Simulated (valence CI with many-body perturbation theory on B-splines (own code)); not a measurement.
## Questions on Bk XXXV

Calculated by valence CI with perturbative core correlation (CI+MBPT): three valence electrons over a frozen Dirac-Fock core [Kr] 4d10 4f14, a basis of 9 s, 9 p, 8 d, 6 f, 3 g, 1 h functions for each j, with the one-electron correlation potential Σ1 (screened to all orders), the two-electron term Σ2, the three-electron term Σ3, Breit, model QED; selected single and double excitations, second order for the rest, scaled by the run's own slope (own B-spline code, finite nucleus).

The last digits are not significant, and no measured levels were compared; by estimate large intervals hold to a few tenths of a per cent, small ones and those within an open d or f shell to about a per cent. The list stops below the first excitations out of the core.

Levels are named by their leading jj configuration (3d3/2^4 stands for four electrons in 3d with j = 3/2), which in mixed levels can hold well under half, so a name can repeat and another be missing.

Rates and lifetimes use the calculated energies. Strong lines usually hold to 10 to 20 %, long lifetimes can be off by a factor of two.

Q: What is the ground level?

A: (5s^2 5p1/2) J=1/2, composition 100 % 5s2.5p 2P°, g = 0.661.

Q: Where does the other parity begin?

A: At (5s 5p1/2^2) J=1/2, 628330 cm⁻¹.

Q: How well does LS coupling describe the low levels?

A: Among the lowest 7 levels the leading LS term, summed over configurations, holds 77 % on average. For single configurations the figures are 76 % in LS and 99 % in jj coupling. Terms mix most in the J = 1/2 level at 628330 cm⁻¹, where the leading one holds 53 %.

Q: What is the ionisation energy?

A: 1241 eV; NIST lists 1240 ± 60 eV (theoretical).

Q: Name the longest-lived excited levels whose lifetime is computed, and their main decay.

A: (5s^2 5p3/2) J=3/2 at 826750 cm⁻¹ lives 111 ns, mostly by M1 to (5s^2 5p1/2) J=1/2.

Cost: the calculation behind this took 2.1 min of wall time on one thread of Arm Neoverse N1. The host was shared with other jobs, which can slow a run.
